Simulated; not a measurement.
The numbers below are computed, except where a source is named.
Rh2+, configuration [Kr] 4d7.

Level of theory: scalar-relativistic Kohn-Sham, BLYP, spin-polarised, spherical densities, finite nucleus; open shells are filled with parallel spins first (spin-orbit coupling, left out, can overturn this in heavy ions); Fermi nuclear charge, rms radius 4.4945 fm (a radial shooting solver on a logarithmic mesh with Libxc functionals).

Energy parts (hartree):
| part | energy |
|---|---|
| total | -4783.66048 |
| kinetic | 4954.32554 |
| electron-nucleus | -11513.13365 |
| Hartree | 1913.67041 |
| exchange-correlation | -138.52277 |

Orbitals (lengths in bohr, moments of r in powers of bohr; r(90%) holds 90 % of the orbital's charge):
orbital  occ.  eigenvalue (hartree)      <r>      <r^4>  r(90%)
1s down     1             -847.5512  0.03263  5.365e-06  0.0585
1s up       1             -847.5511  0.03263  5.365e-06  0.0585
2s up       1             -123.5447   0.1419  0.0009692   0.219
2s down     1             -123.5270   0.1419  0.0009690   0.219
2p up       3             -110.8149   0.1237  0.0006941   0.201
2p down     3             -110.8014   0.1237  0.0006939   0.201
3s up       1             -22.70216   0.3908    0.04702   0.576
3s down     1             -22.69297   0.3908    0.04697   0.576
3p up       3             -18.51911   0.3906    0.05086   0.589
3p down     3             -18.50869   0.3906    0.05077   0.589
3d up       5             -11.82787   0.3705    0.05108   0.588
3d down     5             -11.81174   0.3704    0.05090   0.588
4s up       1              -3.83027   0.9777      1.765    1.42
4s down     1              -3.75302   0.9757      1.757    1.42
4p up       3              -2.64722    1.075      2.753    1.59
4p down     3              -2.56674    1.074      2.765    1.59
4d up       5              -0.97465    1.440      11.55    2.27
4d down     2              -0.89857    1.466      12.95    2.33

The highest occupied level is 4d down at -24.451 eV. The density falls to 0.001 e/bohr^3 at r = 3.44 bohr. Summed over all electrons, <r^2> = 30.87 bohr^2, which gives a Langevin (diamagnetic) susceptibility term of -24.4 x 10^-6 cm^3/mol. For comparison, the ionisation energy in NIST's Atomic Spectra Database is 31.060 eV (semi-empirical). In exact Kohn-Sham theory the highest level is minus the ionisation energy, but local and semilocal functionals leave it too shallow, through self-interaction and a potential that decays too fast; potentials with the right tail come closer. Spin moment in Bohr magnetons: 3. The spin density at the nucleus is -2.320 e/bohr^3 (1s -0.046, 2s -0.916, 3s 0.417, 4s -1.776).

The run behind this needed 0.27 s (wall time) on one thread (processor not recorded).
